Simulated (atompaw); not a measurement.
LDA (PW92) PAW (atompaw) dataset for Md, scalar-relativistic all-electron reference.

| Item | Value |
| --- | --- |
| Element | Md |
| Generator | atompaw 4.2.0.5 |
| Type | PAW |
| Functional | LDA (PW92) |
| Relativity | scalar-relativistic |
| Frozen core | [Xe] 4f14 5d10 |
| Valence charge | 23 |
| Reference configuration | 5f13 6s2 6p6 6d0 7s0.5 7p0 (charge +1.5) |
| Partial waves | 6s (bound): rc 1.70 bohr; 7s (bound): rc 2.80 bohr; 6p (bound): rc 2.40 bohr; 7p (bound, empty): rc 2.80 bohr; 6d (bound, empty): rc 2.80 bohr; 6d channel at -0.15 Ry: rc 2.80 bohr; 5f (bound): rc 1.55 bohr; 5f channel at -0.55 Ry: rc 1.55 bohr |
| Local potential | bessel scheme, radius 2.75 bohr |
| Core correction | smooth core density matched at 1.80 bohr |
| Augmentation charge | sinc compensation charge, radius 2.05 bohr; PAW radius 2.80 bohr; waves and projectors: custom polynom2 7 10 vanderbiltortho |

All-electron outer shells of the reference configuration (LDA (PW92), scalar-relativistic, ld1.x):

| shell | level (eV) | outermost node (bohr) | outermost maximum (bohr) |
| --- | --- | --- | --- |
| 5p | -303.03 | 0.35 | 0.60 |
| 5d | -152.41 | 0.37 | 0.67 |
| 6s | -73.31 | 0.65 | 1.12 |
| 6p | -36.44 | 0.75 | 1.38 |
| 5f | -16.47 | 0.36 | 0.81 |
| 7s | -13.06 | 1.46 | 2.89 |
| 6d | -9.75 | 0.89 | 2.14 |
| 7p | -7.69 | 1.91 | 3.94 |

Does the generator finish with these settings?

Yes, a potential is produced.

Estimate the cutoffs (Ry, on a coarse ladder) from which the occupation-weighted sum of valence levels, in a spherical-Bessel basis at the reference potential, stays within 10 and 1 mRy of its value at 400 Ry.

over 300 Ry and over 300 Ry.

Does the potential have ghost states?

No extra level below or beside the all-electron valence levels (s, p, d, f tested).

Is the overlap operator S = 1 + Σ q|β⟩⟨β| positive definite (Bessel basis up to 400 Ry)?

Yes: its lowest eigenvalue is 0.37 (s channel).

Which valence shell sets the plane-wave cutoff?

5f: its level needs over 300 Ry to come within 1 mRy, against 30 Ry for 6p.

Timing: the atompaw run behind this took 12 s on one thread (processor not recorded).
